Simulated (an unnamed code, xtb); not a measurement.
# Isomers of C5H4ClNO in order of energy

7 gas-phase structures of C5H4ClNO, from a drawn sample of its isomers (lower ones may exist). Each was relaxed with GFN2-xTB; where two conformers were screened, the lower at r2SCAN-D4/def2-SVP//GFN2-xTB is listed:

A. `[O-][n+]1cccc(Cl)c1`, a singlet
B. `[H]/N=C\c1ccc(Cl)o1`, a singlet
C. `O=Cc1cc(Cl)c[nH]1`, a singlet
D. `[O-][n+]1ccccc1Cl`, a singlet
E. `C=C(Cl)c1cnco1`, a singlet
F. `[O-][n+]1ccc(Cl)cc1`, a singlet
G. `C=Nc1cocc1Cl`, a singlet

Q: Make a reasoned guess at their ranking by r2SCAN-D4/def2-SVP//GFN2-xTB single-point energy.

A: Calculated order at r2SCAN-D4/def2-SVP//GFN2-xTB: C (0.000), E (0.848), B (1.078), F (1.533), A (1.549), G (1.582), D (1.623) eV. Less than 1 kcal/mol parts F and A; A and G; G and D, so the order within those pairs means little.

Energies above the lowest of each column, in eV; the last columns are at r2SCAN-D4/def2-SVP geometries and were run for some of them only (a dash: not run or not comparable):

| structure | GFN2-xTB | HF/STO-3G | r2SCAN-D4/def2-SVP//GFN2-xTB | r2SCAN-D4/def2-SVP | CCSD(T)/def2-SVP + ΔMP2/def2-TZVPP |
| --- | --- | --- | --- | --- | --- |
| C | 0.000 | 0.000 | 0.000 | 0.000 | 0.000 |
| E | 0.247 | 0.068 | 0.848 | 0.827 | 0.627 |
| B | 0.649 | 0.437 | 1.078 | – | – |
| F | 1.077 | 2.272 | 1.533 | – | – |
| A | 1.102 | 2.337 | 1.549 | – | – |
| G | 0.689 | 0.727 | 1.582 | – | – |
| D | 1.227 | 2.397 | 1.623 | – | – |

Every level run on C puts it lowest or level with the lowest. Flexible structures stand in one conformer each, not always the lowest. Frequencies (GFN2-xTB) were run for C, E alone. ΔMP2 is the change of the MP2 energy from the smaller to the larger basis.

Over these structures GFN2-xTB departs from r2SCAN-D4/def2-SVP//GFN2-xTB by 0.164 eV on average once a common shift is removed. The r2SCAN-D4/def2-SVP//GFN2-xTB energy: about 1.9 s on a shared host (unnamed code, xtb 6.7.1).

Hardware for the timed runs behind this: 4 threads of Arm Neoverse V1. The machines were shared, and the unnamed code was a development build.
